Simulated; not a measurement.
Th III, 88 electrons, occupied as [Rn] 5f1 7p1 (not the ground configuration). All-electron calculation, non-relativistic Kohn-Sham, PBE, spin-unpolarised, spherical densities, point nucleus; relativity is left out, which matters for an element this heavy. Program: a radial shooting solver on a logarithmic mesh with Libxc functionals.

Normalised radial functions P(r) = r R(r), r in bohr:

r              5s       5p
0.002018   0.1166   0.0067
0.003287   0.1680   0.0167
0.005312   0.2206   0.0399
0.008654   0.2454   0.0906
0.01398    0.1810   0.1836
0.02278   -0.0392   0.3143
0.03682   -0.3332   0.3738
0.05998   -0.3111   0.1242
0.09693    0.3009  -0.4127
0.1579     0.4424  -0.3342
0.2552    -0.6353   0.6399
0.4157    -0.2026   0.2063
0.6718     1.3227  -1.2384
1.086      0.8110  -0.8835
1.769      0.0924  -0.1328
2.858      0.0015  -0.0035
4.656      0.0000  0.0000
7.525      0.0000  0.0000
12.26      0.0000  0.0000

5s: eigenvalue -235.58 eV, 4 radial nodes at r = 0.0213, 0.0792, 0.196, 0.439 bohr, <r> = 0.786 bohr, 90 % of the charge inside 1.11 bohr. 5p: eigenvalue -189.16 eV, 3 radial nodes at r = 0.0675, 0.188, 0.442 bohr, <r> = 0.823 bohr, 90 % of the charge inside 1.17 bohr.

The run behind this took 0.19 s (wall time) on one thread (processor not recorded).
